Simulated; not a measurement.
Reactions of `CC[S][SnH3]`.

Gas-phase electronic energies from the program, PBE0-D4/def2-TZVP geometries. CCSD(T)/CBS is the MP2 limit (def2-TZVPP, def2-QZVPP) plus CCSD(T) − MP2 in def2-TZVPP, frozen cores. This one scheme is used for every species, atoms too. DFT in def2-TZVPP. Open shells (•) are unrestricted, without spin–orbit coupling. Spin–orbit coupling would lower the free atoms: a little for C, S; strongly for Sn. def2 core potentials past Kr. For Cd, Sn outer-core shells are correlated without core-valence functions, so the limit isn't a true one: a few kJ/mol of doubt a bond, and 10 to 20 or more in all where bonds break to atoms. Each species was taken in one conformer, which may not be the lowest.

| reaction | CCSD(T)/CBS(def2) (kJ/mol) |
| --- | --- |
| `CC[S][SnH3]` + `[CH3][Cd][F]` → `C[CH2][Cd][F]` + `C[S][SnH3]` | ? |
| `CC[S][SnH3]` + `OC(F)(F)F` → `FC(F)(F)[O][SnH3]` + `CCS` | 16 |
| `CC[S][SnH3]` + `CCN` → `CC[NH][SnH3]` + `CCS` | 67 |
| `CC[S][SnH3]` → 2 C• + 8 H• + S• + Sn• | 3910 |
| `CC[S][SnH3]` + `OCO` → `OC[O][SnH3]` + `CCS` | 51 |

Question: Fill in the missing values. (Best estimate.)

Answer: The calculation gave: `CC[S][SnH3]` + `[CH3][Cd][F]` → `C[CH2][Cd][F]` + `C[S][SnH3]`: +22.9 kJ/mol.

Largest T1 diagnostic: 0.014, for `[CH3][Cd][F]`.

Wall-clock times of runs on species here (6 to 13 atoms): PBE0-D4/def2-TZVPP single point (11 runs), 1 to 4.6 s each; CCSD(T)/def2-TZVPP single point (11 runs), 12 s to 6.6 min each. They ran on 2 to 4 threads of various AMD EPYC, Arm Neoverse and Intel Xeon processors (where recorded). Some hosts were shared, so the times are rough. The program was a development build.
